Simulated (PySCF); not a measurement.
**Ionisation energy of Th(70+) by level of theory**

Th(70+) [Ar] 3d2 (3F) → Th(71+) [Ar] 3d1 (2D), as a difference of total energies. Computed with PySCF 2.14 in an even-tempered Gaussian basis (17 s from 23 bohr⁻², ratio 2.5; 13 p from 30 bohr⁻², ratio 2.5; 7 d from 30 bohr⁻², ratio 2.5; 4 f from 100 bohr⁻², ratio 2.7; 3 g from 150 bohr⁻², ratio 2.7), with the spin-free X2C one-electron Hamiltonian (Gaussian nucleus). Correlated levels: outer shells: [Ne] frozen; virtual orbitals above 40 to 60 times the deepest correlated orbital energy dropped. The calculations carry no spin-orbit coupling.

```csv
method,ionisation energy (eV)
UHF,8443.5
MP2 (outer shells),8443.1
SCS-MP2 (outer shells),8443.1
CCSD (outer shells),8443.0
CCSD(T) (outer shells),8443.0
```

Spin-orbit coupling is strong in these open shells (close to jj coupling). The scalar numbers leave it out and a first-order estimate fails, so it can dominate the gap to the real levels.

Breit and QED terms and the two-electron picture change are absent.

For comparison: 8550 ± 60 eV (theoretical estimate listed by NIST; NIST Atomic Spectra Database, ionization energies).
